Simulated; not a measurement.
# A barrier at the coupled-cluster level

Start structure (GeSiH₆Cl, doublet), relaxed at PBE0-D4/def2-TZVP:

| atom | x (Å) | y (Å) | z (Å) |
| --- | --- | --- | --- |
| H1 | -0.6866 | -0.8489 | 1.2881 |
| Si2 | -1.7279 | -1.1857 | 0.2905 |
| Cl3 | -1.2283 | -0.2906 | -1.4917 |
| Ge4 | 1.9220 | 1.2148 | -0.0075 |
| H5 | -3.0473 | -0.6677 | 0.7184 |
| H6 | -1.7904 | -2.6493 | 0.0755 |
| H7 | 2.3675 | 0.3208 | -1.1771 |
| H8 | 3.1347 | 1.7179 | 0.7992 |
| H9 | 1.0563 | 2.3887 | -0.4955 |

The step: SiH₃Cl ([SiH3][Cl]) + GeH₃ → SiH₂Cl ([SiH2][Cl]) + GeH₄; bonds formed: H1–Ge4; bonds broken: H1–Si2. Program: an electronic-structure code. Basis: def2-TZVPP and def2-QZVPP. Cores are frozen in the correlated methods; orbitals are unrestricted. Filled d shells of the heavier atoms are correlated. The def2 sets are not built for correlating such inner shells, so the correlated values are less sure here. Extrapolation: Hartree–Fock as exp(−7.88 √X), correlation as X^−2.97. Energies below are by CCSD(T) at an estimated basis limit (MP2 extrapolated from triple and quadruple zeta, plus CCSD(T) − MP2 in triple zeta).

Problem. What are the electronic barrier and the energy of the step, from the start structure to the end structure? (An estimate is asked for; the value comes from the calculation.)

Solution. By the calculation: Barrier 0.556 eV; step energy 0.258 eV (uphill); reverse barrier, their difference, 0.299 eV. Barrier and step energy count from the start structure, the reverse barrier from the end structure.

The saddle point: One imaginary mode of 633i cm⁻¹.
```tsv
pair	start (Å)	saddle (Å)	end (Å)
H1–Ge4	3.57	1.73	1.54
H1–Si2	1.48	1.85	3.38
```

Zero-point energy (harmonic, PBE0-D4): ZPE is 1.272 eV at the start and 1.173 eV at the saddle, so the barrier goes from 0.556 to 0.457 eV.

T1 diagnostic: at most 0.013. ⟨S²⟩ of the unrestricted Hartree–Fock references: 0.75 to 0.78 (a pure state has 0.75). The start structure is not quite a true minimum (one mode of 45i cm⁻¹). The end structure is not quite a true minimum (one mode of 45i cm⁻¹).

Radical steps of this kind take place in plasma deposition and etching.

Labels in which every atom is bracketed show which atoms are joined, not bond orders.

For scale, one of the runs: CCSD(T)/def2-TZVPP, 216 basis functions, launched by `dft run in.yaml --threads 8 --pin off --events-out ev --progress --plain --max-ram 19148MiB`. Time: 3.1 min of wall clock on 8 CPU threads of an Intel Xeon; the host was shared. Peak host memory: 7.9 GiB.
